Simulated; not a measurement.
Species: Pa I. Configuration: [Hg] 5f3 6p5 6d1 7s2 (not the ground configuration).

All-electron calculation, Dirac Kohn-Sham, PBE, spin-unpolarised, spherical densities, point nucleus; open shells are shared between the two j in proportion to 2j + 1. Program: a radial shooting solver on a logarithmic mesh with Libxc functionals.

Energy parts (eV):
total: -742904.47
kinetic: 906373.71
electron-nucleus: -1914290.41
Hartree: 277779.35
exchange-correlation: -12767.12

Orbitals (lengths in bohr, moments of r in powers of bohr; <r^-3> diverges for s and p1/2):
1s1/2: occ. 2; eigenvalue (eV) -112793.3; <1/r> 120.7; <r^4> 2.070e-07
2s1/2: occ. 2; eigenvalue (eV) -20975.46; <1/r> 30.41; <r^4> 0.00002827
2p1/2: occ. 2; eigenvalue (eV) -20213.31; <1/r> 30.30; <r^4> 0.00001625
2p3/2: occ. 4; eigenvalue (eV) -16585.63; <1/r> 22.50; <r^4> 0.00003017; <r^-3> 33950
3s1/2: occ. 2; eigenvalue (eV) -5272.681; <1/r> 11.07; <r^4> 0.001007
3p1/2: occ. 2; eigenvalue (eV) -4927.592; <1/r> 10.96; <r^4> 0.0008569
3p3/2: occ. 4; eigenvalue (eV) -4094.144; <1/r> 8.902; <r^4> 0.001346; <r^-3> 8381
3d3/2: occ. 4; eigenvalue (eV) -3547.780; <1/r> 8.806; <r^4> 0.0008547; <r^-3> 1490
3d5/2: occ. 6; eigenvalue (eV) -3377.808; <1/r> 8.386; <r^4> 0.0009731; <r^-3> 1154
4s1/2: occ. 2; eigenvalue (eV) -1332.092; <1/r> 4.739; <r^4> 0.02059
4p1/2: occ. 2; eigenvalue (eV) -1177.364; <1/r> 4.624; <r^4> 0.02107
4p3/2: occ. 4; eigenvalue (eV) -961.3435; <1/r> 3.916; <r^4> 0.03182; <r^-3> 2195
4d3/2: occ. 4; eigenvalue (eV) -714.9228; <1/r> 3.735; <r^4> 0.03371; <r^-3> 364.8
4d5/2: occ. 6; eigenvalue (eV) -675.0999; <1/r> 3.588; <r^4> 0.03781; <r^-3> 275.1
4f5/2: occ. 6; eigenvalue (eV) -351.5721; <1/r> 3.315; <r^4> 0.04150; <r^-3> 67.23
4f7/2: occ. 8; eigenvalue (eV) -341.3084; <1/r> 3.260; <r^4> 0.04390; <r^-3> 63.01
5s1/2: occ. 2; eigenvalue (eV) -291.9138; <1/r> 2.090; <r^4> 0.3819
5p1/2: occ. 2; eigenvalue (eV) -232.5710; <1/r> 1.976; <r^4> 0.4641
5p3/2: occ. 4; eigenvalue (eV) -182.4067; <1/r> 1.714; <r^4> 0.7093; <r^-3> 507.5
5d3/2: occ. 4; eigenvalue (eV) -95.9260; <1/r> 1.488; <r^4> 1.250; <r^-3> 68.73
5d5/2: occ. 6; eigenvalue (eV) -88.5581; <1/r> 1.433; <r^4> 1.422; <r^-3> 51.08
5f5/2: occ. 1.28571; eigenvalue (eV) -2.1667; <1/r> 0.8431; <r^4> 36.23; <r^-3> 4.657
5f7/2: occ. 1.71429; eigenvalue (eV) -1.5052; <1/r> 0.8129; <r^4> 49.78; <r^-3> 4.167
6s1/2: occ. 2; eigenvalue (eV) -45.0583; <1/r> 0.8752; <r^4> 9.536
6p1/2: occ. 1.66667; eigenvalue (eV) -28.2497; <1/r> 0.7706; <r^4> 15.96
6p3/2: occ. 3.33333; eigenvalue (eV) -20.2180; <1/r> 0.6622; <r^4> 27.63; <r^-3> 77.88
6d3/2: occ. 0.4; eigenvalue (eV) -2.7163; <1/r> 0.4028; <r^4> 298.9; <r^-3> 4.455
6d5/2: occ. 0.6; eigenvalue (eV) -2.2604; <1/r> 0.3780; <r^4> 394.1; <r^-3> 3.060
7s1/2: occ. 2; eigenvalue (eV) -4.2354; <1/r> 0.3044; <r^4> 570.9

The highest occupied level is 5f7/2 at -1.505 eV. Summed over all electrons, <r^2> = 107.7 bohr^2, which gives a Langevin (diamagnetic) susceptibility term of -85.3 x 10^-6 cm^3/mol. The density falls to 0.001 e/bohr^3 at r = 5.44 bohr.

Run time: the calculation behind this took 0.37 s on one thread (processor not recorded).
